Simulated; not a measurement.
Values are calculated unless marked as measured or tabulated.
Species: Bh96+. Configuration: [Ne] 3s1. Level of theory: Dirac Kohn-Sham, BLYP, spin-unpolarised, spherical densities, point nucleus (a radial shooting solver on a logarithmic mesh with Libxc functionals).

Radial electron density D(r) = 4 pi r^2 rho(r):

```
   r/bohr * D(r) (the largest magnitude, 178, reaches the edge; | marks zero)
0.0005831 |         *
0.0007179 |           *
 0.000891 |              *
 0.001106 |                  *
 0.001362 |                      *
  0.00169 |                           *
 0.002081 |                                 *
 0.002582 |                                       *
 0.003205 |                                            *
 0.003946 |                                                 *
 0.004897 |                                                     *
 0.006078 |                                                      *
 0.007483 |                                                     *
 0.009287 |                                                 *
  0.01153 |                                             *
  0.01419 |                                          *
  0.01761 |                                         *
  0.02169 |                                             *
  0.02691 |                                                   *
   0.0334 |                                                     *
  0.04113 |                                                 *
  0.05104 |                                    *
  0.06335 |                      *
  0.07799 |           *
   0.0968 |      *
   0.1201 |   *
   0.1479 | *
   0.1836 *
    0.226 *
   0.2805 *
   0.3482 *
```

D(r) has 2 maxima, at r = 0.00608, 0.0326 bohr, and minima at 0.0159 bohr, inside which lie 2.25 electrons.

The calculation behind this needed 0.04 s (wall time) on one thread (processor not recorded).
